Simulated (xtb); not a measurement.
xtb input:

```bash
xtb mol.xyz --gfn 1 --sp --chrg 0 --uhf 0
```
mol.xyz:
```
4

O      1.36185604    -0.14860171    -0.35687594
S      0.16703457    -0.00768004     0.40478800
F     -0.63440715     1.23198408    -0.22845242
F     -0.87308190    -1.08624028    -0.17394763
```

Q: What final total energy does it print?

A: -18.60973 Eh (GFN1-xTB).
